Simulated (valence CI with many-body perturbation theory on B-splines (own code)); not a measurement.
## Cm LXIV: key properties

Calculated by configuration interaction combined with many-body perturbation theory (CI+MBPT): five valence electrons over a frozen Dirac-Fock core [Ar] 3d10, radial functions for each j: 11 s, 11 p, 10 d, 8 f, 5 g, 2 h, with the one-electron correlation potential Σ1 (screened to all orders), the two-electron term Σ2, the three-electron term Σ3, Breit, model QED; selected single and double excitations, second order for the rest, scaled by the run's own slope (own B-spline code, finite nucleus).

The last digits are not significant, and no measured levels were compared; by estimate large intervals hold to a few tenths of a per cent, small ones and those within an open d or f shell to about a per cent. Among the levels kept, up to 2000 cm⁻¹ of a level comes from second order outside the variational space, and about a tenth of that is noise between levels of different J, which matters for small intervals.

Levels are named by their leading jj configuration (3d3/2^4 stands for four electrons in 3d with j = 3/2), which in mixed levels can hold well under half, so a name can repeat and another be missing.

Rates and lifetimes use the calculated energies. Strong lines usually hold to 10 to 20 %, long lifetimes can be off by a factor of two.

What is the ground level?

(4s^2 4p1/2^2 4p3/2) J=3/2, composition 49 % 4s2 4p3 2P° + 27 % 4s2 4p3 2D° + 24 % 4s2 4p3 4S°, g = 1.335.

What is the ionisation energy?

4319.5 eV; NIST lists 4317 ± 19 eV (theoretical).

Among levels below 1277.1 eV, which E1 lines absorb most strongly from the ground level?

to (4s^2 4p1/2 4p3/2 4d3/2) J=5/2 at 1.921 nm, f = 0.827; to (4s^2 4p1/2 4p3/2 4d3/2) J=3/2 at 1.911 nm, f = 0.778; to (4s 4p1/2^2 4p3/2^2) J=3/2 at 2.182 nm, f = 0.330.

Where does the other parity begin?

At (4s^2 4p1/2^2 4d3/2) J=3/2, 235.3 eV.

How well does LS coupling describe the low levels?

Among the lowest 20 levels the leading LS term, summed over configurations, holds 55 % on average. For single configurations the figures are 54 % in LS and 98 % in jj coupling. Terms mix most in the J = 5/2 level at 324.9 eV, where the leading one holds 35 %.

Name the longest-lived excited levels whose lifetime is computed, and their main decay.

(4s^2 4p1/2 4p3/2 4d5/2) J=9/2 at 703.0 eV lives 19.1 ns, mostly by E2 to (4s^2 4p1/2^2 4d5/2) J=5/2; (4s^2 4p1/2 4p3/2^2) J=5/2 at 389.7 eV lives 5.29 ns, mostly by M1 to (4s^2 4p1/2^2 4p3/2) J=3/2; (4s^2 4p1/2 4p3/2^2) J=1/2 at 399.7 eV lives 3.07 ns, mostly by M1 to (4s^2 4p1/2^2 4p3/2) J=3/2.

A run of the calculation behind this needed 5.5 min of wall time on one thread of Arm Neoverse V1. The host was shared, so the time is rough.
